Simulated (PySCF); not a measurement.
**Finite-field polarisability of Rn (radon, neutral)**

[Rn], closed-shell 1S. Computed with PySCF 2.14 in aug-cc-pwCVTZ-PP with ECP60MDF (8s7p6d4f1g, 96 functions), with a scalar-relativistic core potential. Frozen: 5s2 5p6 5d10. Energy changes in a uniform field (μhartree):

```tsv
axis	F (au)	HF	MP2	CCSD	CCSD(T)
x	0.0025	-102.206	-105.320	-105.250	-105.821
x	0.005	-408.939	-421.408	-421.128	-423.416
```

(1) Derive α along x at CCSD(T) from the two fields.

(2) And the mean polarisability at each level?

Results:

(1) With ΔE = −αF²/2 − γF⁴/24, α = −(16 ΔE(F) − ΔE(2F))/(6F²) = 33.86 bohr³.

(2) HF 32.70, MP2 33.70, CCSD 33.68, CCSD(T) 33.86 bohr³. Reference: 35 ± 2 bohr³ (recommended; Schwerdtfeger and Nagle, table of static dipole polarizabilities (2023 update)).
